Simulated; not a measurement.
All-electron atom: Am in [Rn] 5f7 7s2 (the NIST ground configuration). All-electron calculation, scalar-relativistic Kohn-Sham, PBE, spin-polarised, spherical densities, point nucleus; open shells are filled with parallel spins first (spin-orbit coupling, left out, can overturn this in heavy ions). Program: a radial shooting solver on a logarithmic mesh with Libxc functionals.

Unscreened Slater integrals over Kohn-Sham orbitals (eV). They are taken over the spin-up orbitals.

F0(5f,5f): 18.819
F2(5f,5f): 9.1312
F4(5f,5f): 5.8913
F6(5f,5f): 4.3003
F0(5f,7s): 7.7822
G3(5f,7s): 0.47979
F0(5f,6p): 15.632
F2(5f,6p): 7.0339
G2(5f,6p): 4.9337
G4(5f,6p): 3.5732
F0(5f,6s): 18.047
G3(5f,6s): 5.8395
F0(7s,7s): 6.1239
F0(7s,6p): 7.6132
G1(7s,6p): 0.69828
F0(7s,6s): 7.7703
G0(7s,6s): 0.26252
F0(6p,6p): 14.148
F2(6p,6p): 7.7033
F0(6p,6s): 15.561
G1(6p,6s): 9.5507
F0(6s,6s): 17.710

Derived for the open shells (J is the average intra-shell exchange parameter used in DFT+U). 5f: F4/F2 = 0.645, F6/F2 = 0.471, J = (286 F2 + 195 F4 + 250 F6)/6435 = 0.7514 eV.

Time and hardware: the run behind this needed 0.37 s of wall time on one thread of AMD EPYC 7R43. The host was shared with other jobs.
